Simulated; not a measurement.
Values are calculated unless marked as measured or tabulated.
All-electron atom: Ra LXXXVI in [He] 2s1. Level of theory: scalar-relativistic Kohn-Sham, PBEsol, spin-polarised, spherical densities, finite nucleus; open shells are filled with parallel spins first (spin-orbit coupling, left out, can overturn this in heavy ions); Fermi nuclear charge, rms radius 5.7211 fm (a radial shooting solver on a logarithmic mesh with Libxc functionals). Some entries of the table are withheld. Estimate them.

| orbital | occ. | eigenvalue (eV) | <1/r> (bohr^-1) |
|---|---|---|---|
| 1s up | 1 | -116099.2 | (1) |
| 1s down | 1 | -116065.0 | (2) |
| 2s up | 1 | -29389.13 | 27.97 |

Answer. 
(1) 1s up <1/r> (bohr^-1): 113.8
(2) 1s down <1/r> (bohr^-1): 113.8

Cost: the calculation behind this took 0.05 s (wall time) on one thread (processor not recorded).
